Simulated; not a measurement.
Sg25+, configuration [Hg] 6p1 (not the ground configuration). Calculated with a radial shooting solver on a logarithmic mesh with Libxc functionals: scalar-relativistic Kohn-Sham, PBEsol, spin-unpolarised, spherical densities, finite nucleus; Fermi nuclear charge, rms radius 5.97 fm (estimated from 0.836 A^(1/3) + 0.57 fm).

Unscreened Slater integrals over Kohn-Sham orbitals (eV). Empty in this configuration: 5f.

\begin{tabular}{lr}
integral & value \\ \hline
F0(6p,6p) & 24.737 \\
F2(6p,6p) & 13.459 \\
F0(6p,6s) & 25.997 \\
G1(6p,6s) & 16.209 \\
F0(6p,5d) & 28.970 \\
F2(6p,5d) & 11.560 \\
G1(6p,5d) & 3.2054 \\
G3(6p,5d) & 3.3186 \\
F0(6p,5p) & 29.537 \\
F2(6p,5p) & 10.891 \\
G0(6p,5p) & 2.0522 \\
G2(6p,5p) & 2.8590 \\
F0(6p,5f) & 28.341 \\
F2(6p,5f) & 12.169 \\
G2(6p,5f) & 4.7459 \\
G4(6p,5f) & 4.1728 \\
F0(6s,6s) & 27.631 \\
F0(6s,5d) & 31.497 \\
G2(6s,5d) & 5.5580 \\
F0(6s,5p) & 32.190 \\
G1(6s,5p) & 3.6276 \\
F0(6s,5f) & 30.698 \\
G3(6s,5f) & 6.8688 \\
F0(5d,5d) & 40.103 \\
F2(5d,5d) & 21.263 \\
F4(5d,5d) & 14.697 \\
F0(5d,5p) & 41.839 \\
F2(5d,5p) & 22.093 \\
G1(5d,5p) & 27.829 \\
G3(5d,5p) & 17.728 \\
F0(5d,5f) & 38.209 \\
F2(5d,5f) & 19.870 \\
F4(5d,5f) & 13.554 \\
G1(5d,5f) & 24.668 \\
G3(5d,5f) & 15.813 \\
G5(5d,5f) & 11.543 \\
F0(5p,5p) & 43.924 \\
F2(5p,5p) & 23.617 \\
F0(5p,5f) & 39.671 \\
F2(5p,5f) & 20.240 \\
G2(5p,5f) & 18.810 \\
G4(5p,5f) & 13.092 \\
F0(5f,5f) & 36.635 \\
F2(5f,5f) & 19.086 \\
F4(5f,5f) & 13.006 \\
F6(5f,5f) & 9.7998 \\
\end{tabular}

Derived for the open shells (J is the average intra-shell exchange parameter used in DFT+U). 6p: J = F2/5 = 2.692 eV.

The calculation behind this took 0.12 s of wall time on one thread (processor not recorded).
